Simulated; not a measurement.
Computed with an electronic-structure code on PBE0-D4/def2-TZVP structures; ΔE is electronic, products minus reactants. CCSD(T)/CBS is the MP2 limit (def2-TZVPP, def2-QZVPP) plus CCSD(T) − MP2 in def2-TZVPP, frozen cores. DFT in def2-TZVPP. B3LYP here is the variant with VWN-RPA as its local correlation; programs differ in this. For Ge outer-core shells are correlated without core-valence functions, which leaves a few kJ/mol of doubt a bond. Scalar relativity is left out up to krypton. Each species was taken in one conformer, which may not be the lowest.

`[OH][AlH][CH2][GeH3]` + `CSC#N` → `N#C[S][GeH3]` + `C[CH2][AlH][OH]`  (formal exchange of groups at a Ge–C bond)

Q: Is it downhill or uphill in electronic energy at CCSD(T)/CBS, and by how much? (Estimate.)

A: The calculation gave: Downhill: ΔE = -7.7 kcal/mol.

Q: What do these levels give: B3LYP, r2SCANh, CAM-B3LYP, RPA@PBE/def2-TZVPP, CCSD/def2-SVP, HF/def2-QZVPP? (An estimate is asked.)

A: the program gave: B3LYP -9.1, r2SCANh -8.5, CAM-B3LYP -8.9, RPA@PBE/def2-TZVPP -7.8, CCSD/def2-SVP -10.2, HF/def2-QZVPP -9.4 kcal/mol.

Largest T1 diagnostic among the species: 0.013.

At CCSD(T), def2-SVP lies −2.3 kcal/mol from the extrapolated value and def2-TZVPP −0.3 kcal/mol. In def2-TZVPP, CCSD(T) changes the Hartree–Fock value by +1.4 kcal/mol (the triples alone add +0.2 kcal/mol) and MP2 changes it by +1.2 kcal/mol. Leaving LDA and LC-ωPBE aside and taking each functional with its dispersion term where it has one, the values, not all of them listed here, spread over 0.8 kcal/mol, from BHLYP-D4 to PBE-QIDH.

Wall-clock times of runs on species here (7 to 11 atoms): LC-wPBE/def2-TZVPP single point (3 runs), 2 to 2.6 s each; PBE0-D4/def2-TZVPP single point (4 runs), 2.2 to 3.2 s each; PBE0-D4/def2-TZVP relaxation (4 runs), 15 s to 2.3 min each; PBE0-D4/def2-TZVP vibrational analysis (4 runs), 74 s to 2.1 min each. They ran on 2 to 4 threads of various AMD EPYC and Arm Neoverse processors (where recorded). Some hosts were shared with other jobs. The program was a development build.
